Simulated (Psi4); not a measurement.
The aim was a calculation of methyl chloride (CH₃Cl), singlet, geometry from GFN2-xTB with Psi4 with CCSD/def2-SV(P).

Here is a job for Psi4.
```
memory 2 GB

molecule mol {
0 1
  C    -0.001492    0.046936   -1.121829
  Cl    0.000870   -0.027357    0.653867
  H    -0.032176    1.090666   -1.418473
  H     0.905540   -0.427399   -1.483233
  H    -0.879195   -0.479816   -1.483053
}

set basis def2-sv(p)
set reference rhf

single_point('ccsd')
print_variables()
```

The log (banner, timings and long lists left out):

```
Traceback (most recent call last):
  File "psi4", line 375, in <module>
  File "<string>", line 26, in <module>

NameError: name 'single_point' is not defined

Printing out the relevant lines from the Psithon --> Python processed input file:
      H    -0.879195   -0.479816   -1.483053
    ""","mol")
    core.IO.set_default_namespace("mol")
    core.set_global_option("BASIS", "def2-sv(p)")
    core.set_global_option("REFERENCE", "rhf")
--> single_point('ccsd')
    print_variables()

!-------------------------------------!
!                                     !
!  name 'single_point' is not defined !
!                                     !
!-------------------------------------!
```

Task: Diagnose this run.

Result: The driver's name is misspelt. The program stops before any SCF cycle: `NameError: name 'single_point' is not defined`. Mend: energy(...).
```diff
-single_point('ccsd')
+energy('ccsd')
 print_variables()
```
The mended run converges to -499.22649 Eh.
